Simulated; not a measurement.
Reactions of F$_{5}$HSi$_{2}$ (`F[SiH](F)[Si](F)(F)F`).

Gas-phase electronic energies from the program, PBE0-D4/def2-TZVP geometries. CCSD(T)/CBS is the MP2 limit (def2-TZVPP, def2-QZVPP) plus CCSD(T) − MP2 in def2-TZVPP, frozen cores. This one scheme is used for every species, atoms too. Functionals use def2-TZVPP. No spin–orbit coupling; open shells (•) take unrestricted orbitals. Spin–orbit coupling would lower the free atoms: a little for F, Si. Bonds to Ge are less sure, by a few kJ/mol each and by 10 to 20 or more in all where they break to atoms, as the def2 sets lack core-valence functions. Scalar relativity is left out up to krypton. One conformer a species, not always the lowest.

```tsv
reaction	HF/CBS(def2) (kcal/mol)	r2SCAN-D4 (kcal/mol)
`F[SiH](F)[Si](F)(F)F` → `F[SiH](F)F` + `F[Si]F`	24.1	30.2
`F[SiH](F)[Si](F)(F)F` + H₂O → `O[SiH](F)F` + `F[SiH](F)F`	-43.9	-37.2
`F[SiH](F)[Si](F)(F)F` + `N=C=O` → `O=C=N[Si](F)(F)F` + `F[SiH2]F`	-38.7	-30.1
`F[SiH](F)[Si](F)(F)F` + `F[Si](F)(F)S` → `F[Si](F)(F)S[Si](F)(F)F` + `F[SiH2]F`	-20.2	-20.1
`F[SiH](F)[Si](F)(F)F` → `F[Si](F)F`• + `F[SiH]F`•	62.8	77.9
`F[SiH](F)[Si](F)(F)F` → 5 F• + H• + 2 Si•	626.1	830.7
`F[SiH](F)[Si](F)(F)F` + H₂O → `O[Si](F)(F)F` + `F[SiH2]F`	-41.9	-34.5
`F[SiH](F)[Si](F)(F)F` + `[NH2][GeH3]` → `F[SiH](F)[NH][GeH3]` + `F[SiH](F)F`	-33.9	-28.6
```

**Question.** Give the CCSD(T)/CBS values in the same order. (Best estimate.)

**Answer.** The calculation gave: 25.5, -37.7, -31.5, -20.0, 85.7, 836.6, -34.8, -30.7 kcal/mol.

Largest T1 diagnostic: 0.018, for `N=C=O`.

Wall times of runs on species here (3 to 10 atoms): PBE0-D4/def2-TZVPP single point (15 runs), 0.2 to 7.5 s each on 2 to 4 threads, plus one NVIDIA H100 GPU for one of the runs; PBE0-D4/def2-TZVP vibrational analysis (14 runs), 0.8 s to 1.8 min each on 2 to 4 threads, plus one NVIDIA H100 GPU for one of the runs. They ran on various AMD EPYC, Arm Neoverse and Intel Xeon processors (where recorded). Some hosts and some GPUs were shared with other jobs. The program was a development build.
